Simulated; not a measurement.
Species: Pm IV. Configuration: [Kr] 4d10 4f4 5p6 6s2 (not the ground configuration).

All-electron calculation, Dirac Kohn-Sham, PW91, spin-unpolarised, spherical densities, point nucleus; open shells fill j = l - 1/2 first. Program: a radial shooting solver on a logarithmic mesh with Libxc functionals.

Energy parts (hartree):
part                       energy
total                 -10023.1810
kinetic                10839.5592
electron-nucleus      -24433.2289
Hartree                 3799.7274
exchange-correlation    -229.2387

Orbitals (lengths in bohr, moments of r in powers of bohr; <r^-3> diverges for s and p1/2; r(90%) holds 90 % of the orbital's charge):
| orbital | occ. | eigenvalue (hartree) | <r^-3> | r(90%) | <r^2> |
|---|---|---|---|---|---|
| 1s1/2 | 2 | -1654.858 | - | 0.0419 | 0.0007315 |
| 2s1/2 | 2 | -270.3255 | - | 0.153 | 0.01150 |
| 2p1/2 | 2 | -256.0801 | - | 0.136 | 0.008389 |
| 2p3/2 | 4 | -235.4844 | 8412 | 0.144 | 0.009636 |
| 3s1/2 | 2 | -60.25346 | - | 0.382 | 0.07745 |
| 3p1/2 | 2 | -54.14759 | - | 0.375 | 0.07255 |
| 3p3/2 | 4 | -50.00659 | 1742 | 0.393 | 0.07983 |
| 3d3/2 | 4 | -39.39520 | 289.4 | 0.366 | 0.06448 |
| 3d5/2 | 6 | -38.49791 | 260.3 | 0.371 | 0.06652 |
| 4s1/2 | 2 | -13.29632 | - | 0.850 | 0.3955 |
| 4p1/2 | 2 | -10.97113 | - | 0.883 | 0.4188 |
| 4p3/2 | 4 | -10.06245 | 383.4 | 0.923 | 0.4584 |
| 4d3/2 | 4 | -6.23364 | 53.64 | 1.02 | 0.5327 |
| 4d5/2 | 6 | -6.07102 | 47.70 | 1.03 | 0.5481 |
| 4f5/2 | 4 | -1.64395 | 6.596 | 1.48 | 0.9836 |
| 4f7/2 | 0 | -1.62337 | 6.410 | 1.49 | 1.001 |
| 5p1/2 | 2 | -2.26137 | - | 2.16 | 2.530 |
| 5p3/2 | 4 | -2.11091 | 63.46 | 2.26 | 2.768 |
| 6s1/2 | 2 | -0.95073 | - | 4.24 | 10.12 |

The highest occupied level is 6s1/2 at -25.871 eV. The configuration is held as typed, so some empty levels lie below it. The density falls to 0.001 e/bohr^3 at r = 4.41 bohr.

The run behind this took 0.16 s of wall time on one thread (processor not recorded).
